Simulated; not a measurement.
Calculation: CAM-B3LYP-D3(BJ)/def2-SVP // PBE-D3(BJ)/def2-SVP. Isolated molecules, 0 K electronic values unless said otherwise. One relaxed conformer stands for a flexible species; it need not be the lowest.  In the def2 sets, heavy atoms carry core potentials.

Reference species: football cage [(HSn)11(benzylSn)O14(OH)6]2+, five-coordinate site (charge +2, multiplicity 1).

The HOMO is -12.76 eV and the LUMO is -6.36 eV. The HOMO–LUMO gap comes out as 6.40 eV.

Changed species: football cage [(HSn)11(isopropylSn)O14(OH)6]2+, five-coordinate site (Y = isopropyl; the reference has Y = benzyl).

Question: Predict the effect on the HOMO, LUMO and HOMO–LUMO gap.

Answer: the HOMO falls by 1.23 eV, to -13.99 eV; the LUMO is nearly the same; the HOMO–LUMO gap rises by 1.23 eV, to 7.63 eV.
